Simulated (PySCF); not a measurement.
System: sum formula NH4Cl (charge 0, singlet). 
Structure (B3LYP-D3(BJ)/def2-TZVP (unnamed code) minimum search):
```
N
H 1 1.0138
H 1 1.0138 2 108.24
H 1 1.0138 2 108.24 3 -117.11
H 1 1.7322 2 110.67 4 -121.45
Cl 5 1.3422 2 155.59 1 180.00
```

Dispersion corrections to the total energy (kcal/mol) from the dftd3 and dftd4 libraries through PySCF: D3(BJ) without and D4 with the three-body term, each with the damping fitted for the functional named.

```
functional  D3(BJ)     D4
----------  ------  -----
BLYP           [?]  -2.48
HSE06        -0.90  -0.87
PBE          -1.46    [?]
B3LYP          [?]  -1.77
B2GP-PLYP    -0.71  -0.48
B2PLYP       -1.06  -0.79
BHLYP        -1.78  -1.23
```

Complete the blanks.


- BLYP, D3(BJ): -2.96
- PBE, D4: -1.12
- B3LYP, D3(BJ): -2.40
